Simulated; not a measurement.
Species: Os2+. Configuration: [Kr] 4d10 4f14 5s1 5p6 5d6 6s1 (not the ground configuration).

Calculated with a radial shooting solver on a logarithmic mesh with Libxc functionals: scalar-relativistic Kohn-Sham, r2SCAN, spin-polarised, spherical densities, finite nucleus; open shells are filled with parallel spins first (spin-orbit coupling, left out, can overturn this in heavy ions); meta-GGA in the generalised Kohn-Sham scheme; Fermi nuclear charge, rms radius 5.4126 fm.

Energy parts (hartree):
part                       energy
total                 -17248.5078
kinetic                19110.8041
electron-nucleus      -42678.3284
Hartree                 6657.0448
exchange-correlation    -338.0282

Orbitals (lengths in bohr, moments of r in powers of bohr; r(max) is where P^2 peaks):
| orbital | occ. | eigenvalue (hartree) | r(max) |
|---|---|---|---|
| 1s up | 1 | -2718.280 | 0.01103 |
| 1s down | 1 | -2718.274 | 0.01103 |
| 2s up | 1 | -475.1752 | 0.06337 |
| 2s down | 1 | -475.1565 | 0.06337 |
| 2p up | 3 | -413.8289 | 0.05219 |
| 2p down | 3 | -413.8130 | 0.05219 |
| 3s up | 1 | -111.6582 | 0.1786 |
| 3s down | 1 | -111.6527 | 0.1786 |
| 3p up | 3 | -93.56242 | 0.1772 |
| 3p down | 3 | -93.55525 | 0.1772 |
| 3d up | 5 | -73.29957 | 0.1446 |
| 3d down | 5 | -73.28594 | 0.1446 |
| 4s up | 1 | -24.51483 | 0.4048 |
| 4s down | 1 | -24.49062 | 0.4050 |
| 4p up | 3 | -18.55277 | 0.4250 |
| 4p down | 3 | -18.52963 | 0.4251 |
| 4d up | 5 | -11.11046 | 0.4347 |
| 4d down | 5 | -11.08179 | 0.4348 |
| 4f up | 7 | -2.85478 | 0.4068 |
| 4f down | 7 | -2.81165 | 0.4065 |
| 5s up | 1 | -4.35946 | 0.9134 |
| 5s down | 0 | -4.18410 | 0.9100 |
| 5p up | 3 | -2.82324 | 1.026 |
| 5p down | 3 | -2.63878 | 1.022 |
| 5d up | 5 | -1.05152 | 1.304 |
| 5d down | 1 | -0.87216 | 1.297 |
| 6s up | 1 | -0.87263 | 2.232 |
| 6s down | 0 | -0.72600 | 2.318 |

The highest occupied level is 5d down at -23.733 eV. The configuration is held as typed, so some empty levels lie below it. The density falls to 0.001 e/bohr^3 at r = 3.82 bohr.

Time and hardware: the calculation behind this took 0.31 s of wall time on one thread (processor not recorded).
